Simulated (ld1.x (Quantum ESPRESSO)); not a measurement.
**americium (Am): excitation energies, all-electron against TM**

```json
{"Element": "americium (Am)", "Generator": "ld1.x (Quantum ESPRESSO) 7.5", "Type": "norm-conserving Troullier–Martins (Kleinman–Bylander form)", "Functional": "LDA (PZ)", "Relativity": "scalar-relativistic", "Frozen core": "[Rn] 5f6", "Valence charge": "3", "Reference configuration": "6d1 7s2 7p0", "Partial waves": "7p (bound, empty): rc 3.75 bohr; 6d (bound): rc 4.00 bohr; 7s (bound): rc 2.55 bohr", "Local potential": "the s channel", "Core correction": "Bessel-smoothed model core, default radius (core density twice the valence density)"}
```

Energies are relative to the spin-unpolarised reference configuration 6d1 7s2 7p0; without spin polarisation the order of configurations can differ from experiment.

Give the all-electron excitation energy and the error of the potential for: 6d1 7s1 7p0; 6d1 7s0 7p0; 6d1 7s1.5 7p0; 6d1 7s0 7p2; 6d2 7s1 7p0; 6d0 7s2 7p1; 6d1 7s1 7p1.

```
valence configuration  charge  ΔE all-electron (eV)  error AE − PS (meV)
          6d1 7s1 7p0      +1                 7.273                  -19
          6d1 7s0 7p0      +2                20.227                 -139
        6d1 7s1.5 7p0    +0.5                 2.960                 -4.0
          6d1 7s0 7p2       0                 7.411                  -57
          6d2 7s1 7p0       0                 2.434                  -16
          6d0 7s2 7p1       0                 1.532                  -54
          6d1 7s1 7p1       0                 3.563                  -13
```

Levels in the configuration 6d1 7s1 7p1:

```tsv
level	all-electron (eV)	pseudo (eV)
6d	-3.460	-3.508
7s	-5.604	-5.624
7p	-1.897	-1.893
```

Time and hardware: the run behind this took 3.1 s on one thread (processor not recorded).
